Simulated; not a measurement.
Total energies of SiEtMe3 (C5H14Si) from the program at PBE0-D4/def2-TZVP, gas phase (1 Eh = 27.2114 eV = 2625.5 kJ/mol). The reference geometry is relaxed at PBE-D4/def2-SVP.

| atom | x (Å) | y (Å) | z (Å) |
| --- | --- | --- | --- |
| Si1 | -0.027 | -0.110 | 0.487 |
| C2 | 0.414 | -0.726 | -1.261 |
| C3 | 0.213 | 0.302 | -2.385 |
| H4 | -0.192 | -1.638 | -1.461 |
| H5 | 1.472 | -1.073 | -1.241 |
| H6 | 0.487 | -0.105 | -3.382 |
| H7 | -0.844 | 0.636 | -2.450 |
| H8 | 0.830 | 1.211 | -2.225 |
| C9 | -1.841 | 0.444 | 0.528 |
| H10 | -2.020 | 1.297 | -0.159 |
| H11 | -2.135 | 0.768 | 1.548 |
| H12 | -2.518 | -0.382 | 0.227 |
| C13 | 1.087 | 1.355 | 0.947 |
| H14 | 0.855 | 1.728 | 1.966 |
| H15 | 0.955 | 2.202 | 0.242 |
| H16 | 2.158 | 1.064 | 0.929 |
| C17 | 0.235 | -1.520 | 1.726 |
| H18 | 1.289 | -1.869 | 1.719 |
| H19 | -0.411 | -2.390 | 1.485 |
| H20 | -0.007 | -1.195 | 2.759 |

| state | geometry | energy (Eh) |
| --- | --- | --- |
| charge 0 singlet | reference | -488.21695 |
| charge 1 doublet | reference | -487.86131 |
| free Si atom (triplet) | – | -289.24943 |
| free C atom (triplet) | – | -37.80537 |
| free H atom (doublet) | – | -0.50104 |

Question: Work out the vertical ionisation energy to the doublet.

Answer: E(charge 1 doublet) − E(charge 0 singlet) = -487.86131 − (-488.21695) = 0.35564 Eh = 9.68 eV. For comparison, −ε of the highest occupied level is 7.79 eV at this level, 1.89 eV less.

Question: What is the binding energy per atom against free atoms?

Answer: Atoms: 1 × (-289.24943) + 5 × (-37.80537) + 14 × (-0.50104) = -485.29084 Eh. Binding: -485.29084 − (-488.21695) = 2.92611 Eh = 79.62 eV, or 3.98 eV for each of 20 atoms (no zero-point energy, no counterpoise term).

Time and hardware: of two timed runs behind this (PBE0-D4/def2-TZVP single point; inputs of 20 atoms), the shorter took 7.5 s of wall time and the longer 10 s, on one NVIDIA H100 GPU, with 2 threads of AMD EPYC 7R13. Launch command: `dft run in.yaml --threads 2 --pin off --events-out ev --progress --plain --max-ram 32768MiB --backend cuda --devices 0, --max-vram 18GiB`. The hosts and some GPUs were shared, and the program was a development build.
